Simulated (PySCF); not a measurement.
lithium fluoride (FLi), singlet, geometry from GFN2-xTB (such geometries of metal compounds can be far from the true shape).

The PySCF input:
```python
from pyscf import gto, scf

mol = gto.M(
    atom='''
Li   -0.000000   -0.000000   -1.140433
F     0.000000    0.000000    0.380144
''',
    basis='sto-3g',
    charge=0,
    spin=0,
    verbose=4,
)

mf = scf.RHF(mol)
mf.kernel()
```

**Question.** What does this run give for the Mulliken (on the basis functions themselves) charges in atom order, total energy, number of basis functions, nuclear repulsion energy?

**Answer.** 
```yaml
Mulliken (on the basis functions themselves) charges in atom order: Li1 0.23, F2 -0.23
total_energy: -105.3671 Eh
number_of_basis_functions: 10
nuclear_repulsion_energy: 9.3963 Eh
```
